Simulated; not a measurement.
Species: NV- centre in C33NH36, charge -1, gas phase. Level: B3LYP-D3(BJ)/def2-SVP // PBE-D3(BJ)/def2-SVP. B3LYP has the VWN-RPA correlation part, as in Gaussian.  1 Ha = 627.51 kcal/mol.

```json
[
 {"state": "restricted singlet", "geometry": "restricted singlet", "total energy (Ha)": "-1333.13510", "<S²>": "0.00"},
 {"state": "broken-symmetry singlet", "geometry": "restricted singlet", "total energy (Ha)": "-1333.15132", "<S²>": "0.89"},
 {"state": "triplet", "geometry": "triplet", "total energy (Ha)": "-1333.16635", "<S²>": "2.02"}
]
```

Problem. How much does spin polarisation lower the singlet? Give singlet minus triplet from the broken-symmetry energy, then after Yamaguchi's approximate spin projection, and say which state lies lower.

Solution. Restricted minus broken-symmetry singlet: 10.2 kcal/mol. Broken-symmetry singlet minus triplet: 9.43 kcal/mol. The projection scales this by <S²>T / (<S²>T − <S²>BS) = 2.02 / 1.13 = 1.79, which gives 16.9 kcal/mol, so the triplet lies lower at this level. The projection assumes that the triplet alone contaminates the singlet, and the two geometries differ; the broken-symmetry state wasn't relaxed, which puts the singlet too high.
